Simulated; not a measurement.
Reaction (formal exchange of groups at the Si–C bond): `OCC[SiH2]O` + difluoromethane → `O[SiH2]C(F)F` + ethanol

Isolated molecules relaxed with PBE0-D4/def2-TZVP; ΔE leaves out vibrations. CCSD(T)/CBS is the MP2 limit (def2-TZVPP, def2-QZVPP) plus CCSD(T) − MP2 in def2-TZVPP, frozen cores. This one scheme is used for every species. One conformer a species, not always the lowest.

| species | HF/def2-TZVPP energy (Eh) |
| --- | --- |
| `OCC[SiH2]O` | -519.21069 |
| `FCF` | -238.00876 |
| `O[SiH2]C(F)F` | -603.05818 |
| `CCO` | -154.14878 |

Question: Work out ΔE.

Answer: ΔE = (-603.05818) + (-154.14878) − (-519.21069) − (-238.00876) = 0.01249 Eh = +7.8 kcal/mol. CCSD(T)/CBS gives +8.7 kcal/mol.

Largest T1 diagnostic among the species: 0.012.

In def2-TZVPP, CCSD(T) changes the Hartree–Fock value by +1.5 kcal/mol (the triples alone add +0.2 kcal/mol) and MP2 changes it by +2.5 kcal/mol. From PBE to PBE0 (25 % exact exchange), in def2-TZVPP and without D4, ΔE moves by +1.3 kcal/mol.

Wall times of runs on species here: PBE0-D4/def2-TZVP vibrational analysis (2 runs), 7 to 63 s each. They ran on 2 threads (processor not recorded). Development build of the program.
